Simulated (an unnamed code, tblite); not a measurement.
Cost and result up the ladder for cyclo-(Me2SnCH2)2 (C₆H₁₆Sn₂) (24 atoms). The state is a singlet with charge 0. Geometry: PBE-D4/def2-SVP.

Cartesian coordinates in Å:
```
Sn -0.9560 -1.2472 -0.0944
C -2.9917 -1.1734 -0.8685
C -0.4133 -3.2626 0.5323
C 0.5292 -0.2986 -1.4215
Sn 0.9569 1.2463 0.0941
C 0.4088 3.2615 -0.5284
C 2.9944 1.1762 0.8640
C -0.5268 0.2965 1.4218
H -3.0889 -1.8353 -1.7515
H -3.2394 -0.1366 -1.1689
H -3.7094 -1.5026 -0.0915
H -1.0599 -3.5887 1.3707
H 0.6423 -3.2779 0.8672
H -0.5324 -3.9714 -0.3106
H 1.3965 -0.9450 -1.6651
H 0.1037 0.0987 -2.3652
H -0.6235 3.2604 -0.9298
H 0.4569 3.9541 0.3349
H 1.0995 3.6204 -1.3165
H 3.7116 1.4772 0.0752
H 3.1010 1.8614 1.7279
H 3.2343 0.1459 1.1921
H -0.1002 -0.1019 2.3645
H -1.3937 0.9428 1.6672
```

The unnamed code on 2 threads of AMD EPYC 7R13 on a shared host and a share (18 GiB) of an NVIDIA H100 80GB HBM3; xTB runs through tblite. Times are rough, summed over both states, and most runs start from the orbitals of an earlier one. PBE0-D4/def2-TZVP serves as the yardstick here, not as an exact answer. The other state is a triplet.

In the def2 sets Sn takes a core potential; there is no spin–orbit coupling. The xTB rows come from tblite.

xTB has no spin-polarisation term.

```csv
level,functions,wall time,vertical triplet (eV),difference from PBE0-D4/def2-TZVP (eV)
GFN2-xTB,58,–,4.26,-0.96
GFN1-xTB,74,–,4.32,-0.90
PBE-D4/def2-TZVP,382,19 s,4.77,-0.46
PBE0-D4/def2-TZVP,382,22 s,5.23,0.00
r2SCAN-D4/def2-TZVP (with forces),382,43 s,5.02,-0.20
```
